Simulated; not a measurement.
Molecule: C₄H₁₁ClSi (charge 0, singlet). 
Coordinates optimised at B3LYP-D3(BJ)/def2-TZVP:
```
C
H 1 1.0945
C 1 1.5288 2 107.88
H 3 1.0913 1 112.00 2 -56.79
H 3 1.0914 4 107.54 1 -121.96
H 3 1.0937 4 107.77 5 -115.94
C 1 1.5293 2 107.89 3 119.77
H 7 1.0918 1 111.27 2 60.38
H 7 1.0921 8 107.99 1 122.17
H 7 1.0936 8 107.81 9 116.23
C 1 1.5386 2 107.60 3 -120.98
H 11 1.0948 1 109.66 2 -63.91
H 11 1.0981 12 105.95 1 118.34
Si 11 1.8697 12 107.00 13 113.75
H 14 1.4775 11 113.12 12 -168.02
H 14 1.4786 15 109.20 4 -167.36
Cl 14 2.0776 15 106.84 16 -115.85
```

Total electronic energies in hartree. Valence correlation only, unless marked. No spin-orbit coupling. Non-relativistic unless marked X2C. CBS(X,Y): correlation extrapolated as X^-3; Hartree-Fock from the larger set. [CCSD(T)-MP2]/basis is that difference in the basis named.

```json
[
 {"level": "r2SCAN/def2-TZVPD", "program": "unnamed code", "energy (Eh)": "-908.72231"},
 {"level": "r2SCAN0-D4/def2-TZVPD", "program": "unnamed code + dftd4", "energy (Eh)": "-908.71156"},
 {"level": "CAM-B3LYP/def2-TZVPD", "program": "unnamed code", "energy (Eh)": "-908.80450"},
 {"level": "MP2/6-31G*", "program": "unnamed code", "energy (Eh)": "-907.06799"},
 {"level": "CCSD(T)/6-31G", "program": "unnamed code", "energy (Eh)": "-906.73552"},
 {"level": "CCSD(T)/aug-cc-pV(D+d)Z", "program": "unnamed code", "energy (Eh)": "-907.37840"},
 {"level": "X2C-CCSD(T)/cc-pVTZ-DK", "program": "unnamed code", "energy (Eh)": "-909.67173"},
 {"level": "RI-MP2/CBS(aug-cc-pV(T+d)Z,aug-cc-pV(Q+d)Z)+[CCSD(T)-MP2]/aug-cc-pV(D+d)Z", "program": "unnamed code", "energy (Eh)": "-907.7471"},
 {"level": "CCSD(T)/CBS(cc-pV(T+d)Z,cc-pV(Q+d)Z)", "program": "unnamed code", "energy (Eh)": "-907.7400"}
]
```

Totals of different functionals don't rank their quality; only differences between species are comparable.
